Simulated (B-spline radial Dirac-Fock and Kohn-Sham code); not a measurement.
# How the binding energies of Pa⁸⁵⁺ add up

System: the Pa⁸⁵⁺ ion, configuration [He] 2s2 2p2; nuclear rms radius 5.6995 fm (A = 231).

Model: relaxed Dirac-Fock hole states (ΔSCF) with Breit and QED corrections and a finite nucleus. Program: a radial atomic solver. No correlation. Energies are counted from the vacuum level.

All terms are in eV, carry their sign (relaxation lowers the binding energy) and add up to the binding energy; ⟨r⟩ is the mean radius of the orbital in the initial state.

```
subshell  −ε (Koopmans)  relaxation    Breit  self-energy  vacuum polarisation  binding energy  ⟨r⟩ (bohr)
       K       124347.1      -14.02  -380.85      -330.24                81.06        123703.0       0.014
      L1        30768.6       -1.34   -45.16       -57.44                13.47         30678.2       0.056
    L2,3        27789.4       -1.46   -43.92        -6.55                 0.46         27738.0       0.054
```

For the deepest level, K (1s), the Breit terms make up -0.308 % of the binding energy, QED -0.201 % and orbital relaxation -0.011 %.

Going to the tabulated ground configuration of the next ion removes an electron from L2,3 (2p), computed at 27738.0 eV. NIST lists 30230 ± 220 eV as the ionisation energy of this species (theoretical), +2492.04 eV from the computed value. Where a p, d or f shell is open in either ion the computed value averages over both j values and all terms, while the table refers to the lowest levels; that difference holds spin-orbit splitting (largest in heavy or highly charged ions), term energies where several electrons share open shells, and correlation, and it can reach 10 % or more.
